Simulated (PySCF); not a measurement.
Order these species by their calculated properties.

Species are written as SMILES; each is one conformer at its optimised geometry, gas phase, non-relativistic unless stated; the electronic structure was computed with PySCF and density fitting.

Dipoles, sizes and rotational constants follow the conformer. The torsions of the flexible species, by atom-mapped SMILES:
- `[CH3:1][C:2]1=[C:3]([CH:4]=[O:5])[C@@H:6]([SiH2:7][Cl:8])[CH2:9]1`: C2–C3–C4–O5 169°, C3–C6–Si7–Cl8 50°
- `[CH3:1][C:2]([CH3:3])([CH3:4])[CH2:5][NH:6][Si@@H:7]([NH2:8])[F:9]`: C1–C2–C5–N6 58°, C2–C5–N6–Si7 -112°, C5–N6–Si7–N8 173°, H–N8–Si7–N6 156°, H–N8–Si7–N6 -67°
- `[N:1]#[C:2][C@@H:3]1[CH2:4][C@H:5]1[SiH2:6][OH:7]`: C4–C5–Si6–O7 36°, H–O7–Si6–C5 -179°
- `[CH2:1]=[CH:2][c:3]1[n:4][cH:5][n:6][c:7]([F:8])[n:9]1`: C1–C2–C3–N4 180°
- `[CH:1]#[C:2][CH2:3][CH2:4][CH3:5]`: C2–C3–C4–C5 180°
- `[SiH3:1][NH:2][SiH2:3][SH:4]`: Si1–N2–Si3–S4 173°, H–S4–Si3–N2 -56°
- `[CH3:1][O:2]/[C:3]([C:4]#[N:5])=[CH:6]\[SiH3:7]`: C1–O2–C3–C4 0°
- `[O:1]=[CH:2][C:3]#[C:4][CH2:5][NH:6][SiH3:7]`: C4–C5–N6–Si7 -83°

The conformers of `O=C[C@@H]1C=CCC[Si@@H]1Cl` and `CC1=C(C=O)C[Si@H](Cl)C1` aren't listed.

**Question.** Rank by HOMO–LUMO gap, lowest first (PBE0/pcSseg-1 at GFN2-xTB geometries).
A. `CC1=C(C=O)C[Si@H](Cl)C1`
B. `CC1=C(C=O)[C@@H]([SiH2]Cl)C1`
C. `CC(C)(C)CN[Si@@H](N)F`
D. `O=C[C@@H]1C=CCC[Si@@H]1Cl`

**Answer.** B (5.59 eV), A (5.70 eV), D (6.57 eV), C (8.06 eV).

**Question.** Rank by smallest rotational constant, highest first (GFN2-xTB).
A. `CC1=C(C=O)[C@@H]([SiH2]Cl)C1`
B. `N#C[C@@H]1C[C@H]1[SiH2]O`
C. `[SiH3]N[SiH2]S`
D. `n1c(ncnc1C=C)F`
E. `C#CCCC`
F. `CC(C)(C)CN[Si@@H](N)F`

**Answer.** E (2.156 GHz), C (1.182 GHz), B (1.086 GHz), D (0.981 GHz), A (0.772 GHz), F (0.602 GHz).

**Question.** Rank by electronic spatial extent ⟨r²⟩ about the centre of nuclear charge, lowest first (B3LYP/def2-SVPD at GFN2-xTB geometries).
A. `C=CC1=NC=NC(F)=N1`
B. `CO/C(C#N)=C\[SiH3]`
C. `[SiH3]N[SiH2]S`
D. `C(C)CC#C`
E. `O=CC#CCN[SiH3]`

**Answer.** D (584 bohr²), C (975 bohr²), A (1099 bohr²), B (1121 bohr²), E (1454 bohr²).

**Question.** By how much do the two ends of that ranking differ?

**Answer.** By 870 bohr², between `O=CC#CCN[SiH3]` and `C#CCCC`.

**Question.** Rank by dipole moment, highest first (B3LYP/def2-SVPD at GFN2-xTB geometries).
A. `C=Cc1ncnc(F)n1`
B. `O=CC#CCN[SiH3]`
C. `[SiH3]N[SiH2]S`
D. `C#CCCC`

**Answer.** B (3.24 D), A (2.29 D), C (1.47 D), D (0.87 D).

**Question.** Give the two extremes of that set in atomic units.

**Answer.** `C#CCCC`: 0.34 au; `O=CC#CCN[SiH3]`: 1.27 au.

**Question.** Rank by lowest singlet excitation, lowest first (TDDFT B3LYP/def2-SVPD at GFN2-xTB geometries).
A. `C=Cc1ncnc(F)n1`
B. `N#C/C(=C/[SiH3])OC`
C. `C#CCCC`
D. `O=CC#CCN[SiH3]`

**Answer.** D (3.79 eV), A (4.17 eV), B (5.12 eV), C (6.70 eV).

**Question.** Give the two extremes of that set as wavelengths.

**Answer.** `O=CC#CCN[SiH3]`: 327 nm; `C#CCCC`: 185 nm.

**Question.** Rank by static isotropic polarisability, highest first (B3LYP/def2-SVPD at GFN2-xTB geometries).
A. `C=Cc1ncnc(F)n1`
B. `C#CCCC`
C. `[SiH3]N[SiH2]S`
D. `O=CC#CCN[SiH3]`

**Answer.** D (87.6 au), C (83.0 au), A (79.9 au), B (60.1 au).

**Question.** Give the two extremes of that set as polarisability volumes in Å³.

**Answer.** `C#CCCC`: 8.91 Å³; `O=CC#CCN[SiH3]`: 12.98 Å³.

Cost: 10 timed runs behind this (inputs of 11 to 24 atoms) took 12 s to 1.7 min of wall time each (median 53 s), on one thread of various Arm Neoverse and Intel Xeon processors (where recorded). Of these: TDDFT B3LYP/def2-SVPD (5 runs, 11 to 14 atoms), 12 to 68 s each; PBE0/pcSseg-1 NMR shielding (4 runs, 18 to 24 atoms), 47 s to 1.7 min each. The times give a sense of scale, and aren't a controlled comparison. Some hosts were shared with other jobs.
